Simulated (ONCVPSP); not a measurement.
# actinium: one change to an ONCV potential, before and after

ONCVPSP 4.0.1 input, shortened (lines: element, Z, core and valence counts, functional; n l f; lmax; l rc ep ncon nbas qcut; lloc lpopt rc5 dvloc0; l nproj debl; icmod fcfact rcfact), LDA (Perdew-Zunger), scalar-relativistic:

```
  Ac 89.00   13    2        3      upf
    1    0    2.00
    2    0    2.00
    2    1    6.00
    3    0    2.00
    3    1    6.00
    3    2   10.00
    4    0    2.00
    4    1    6.00
    4    2   10.00
    4    3   14.00
    5    0    2.00
    5    1    6.00
    5    2   10.00
    6    0    2.00
    6    1    6.00
    3
    0    2.75    0.00    4    8    4.40
    1    3.10    0.00    4    8    5.50
    2    2.35    0.37    4    8    3.70
    3    3.05    0.07    4    7    4.20
    4    5    2.05    6.00
    0    2    3.50
    1    2    1.90
    2    2    1.00
    3    2    2.70
    1    0.15    0.00
```

In the s channel the program set the typed energies aside and used -2.297, 0.050 Ha. In the p channel the program set the typed energies aside and used -1.524, 0.050 Ha. In the d channel the program set the typed energies aside and used 0.050, 1.050 Ha. In the f channel the program set the typed energies aside and used -0.779, 1.921 Ha.

Change: s: qcut 5.4; p: qcut 6.7; d: qcut 4.5; f: qcut 5.1.

Cutoffs: the cutoffs (Ha) at which the residual kinetic energy of the hardest occupied pseudo-wave falls to 1 and 0.1 mHa per electron; they do not see the model core or the augmentation charge, which bear on the density cutoff. Errors are all-electron minus pseudo energies relative to the spin-unpolarised reference configuration.

Problem. Predict the effect on cutoff, ghosts and configuration errors.

Solution. The potential gets harder (6.4 Ha and 8.7 Ha → 9.1 Ha and 11 Ha); of the 3 tests that both files solve, the error grows in 0 and shrinks in 1 by more than 15 % and 0.3 meV (median size 34.3 → 30.2 meV); neither file shows a bound ghost.

```csv
quantity,base,changed
"cutoff, loose",6.4 Ha,9.1 Ha
"cutoff, tight",8.7 Ha,11 Ha
loose cutoff by channel,"s 6.4 Ha, p 5.9 Ha","s 8.3 Ha, p 9.1 Ha"
bound ghosts,none,none
GHOST(+) flags under 300 eV,none,none
tests with a reliable result,3 of 4,3 of 4
"error for 6s2 6p6 6d1 7s1, meV [ΔE -28.79 eV]",+43,+33
"error for 6s2 6p6 6d1, meV [ΔE -17.26 eV]",+29,+26
"error for 6s2 6p6 6d1 7p2, meV [ΔE -29.21 eV]",+34,+30
s: phases at 2.80 bohr within 0.05 rad from the reference energy up to (Ha; the scan ends near 5),2.3,2.7
p: phases at 3.15 bohr within 0.05 rad from the reference energy up to (Ha; the scan ends near 5),2.4,2.7
d: phases at 2.38 bohr within 0.05 rad from the reference energy up to (Ha; the scan ends near 5),2.6,2.7
f: phases at 3.10 bohr within 0.05 rad from the reference energy up to (Ha; the scan ends near 5),-0.5,-0.4
"rms error of d²Exc/dni dnj with the model core, mHa",0.25,0.50
```

Base: The cutoffs count occupied waves only; projector 2 of the f channel, the hardest unoccupied one, needs 29 Ha at the loose tolerance. Changed file: The cutoffs count occupied waves only; projector 2 of the f channel, the hardest unoccupied one, needs 24 Ha at the loose tolerance.

Of two timed runs behind this, the shorter needed 6 s of wall time and the longer 6.1 s, on one thread (processor not recorded).
